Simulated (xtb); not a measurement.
CH6ClFOSi2, SMILES C[Si@@](O)(Cl)[SiH2]F. All values are semi-empirical tight-binding results from xtb (GFN2-xTB unless named), good for trends rather than for accurate numbers. Coordinates come from a GFN2-xTB optimisation. The structure was generated by enumeration; whether it is a known compound was not checked. The values are those of a single conformer.

Optimised geometry:

```xyz
12

C      2.3550    -0.1790    -0.3112
Si     0.5450     0.1943     0.1531
O      0.4148     0.5259     1.7417
Cl     0.0465     1.8853    -0.8891
Si    -0.8571    -1.6092    -0.1291
F     -2.3678    -1.2313     0.2823
H      2.7483    -1.0021     0.2782
H      2.9971     0.6822    -0.1419
H      2.4519    -0.4504    -1.3578
H      0.8099     1.2820     2.1715
H     -0.5602    -2.7475     0.7348
H     -1.0071    -2.0560    -1.5121
```

Computed properties:
```
Property                                          Value
----------------------------------------  -------------
orbital gap                                     4.56 eV
dipole moment                                    3.21 D
zero-point energy                         44.6 kcal/mol
G − E(el) at 298.15 K (modified RRHO)     21.7 kcal/mol
static polarisability (D4 model)             89.2 bohr³
solvation energy, GFN2-xTB/ALPB(water)    -5.8 kcal/mol
solvation energy, GFN2-xTB/ALPB(toluene)  -3.7 kcal/mol
```

Computed atomic charges and the Wiberg bond orders between heavy atoms:
charges (e) C1 -0.21, Si2 0.51, O3 -0.47, Cl4 -0.29, Si5 0.48, F6 -0.27, H7 0.03, H8 0.04, H9 0.03, H10 0.32, H11 -0.08, H12 -0.09. Bond orders C1–Si2 0.89, Si2–O3 1.21, Si2–Cl4 1.02, Si2–Si5 0.76, Si5–F6 1.13.
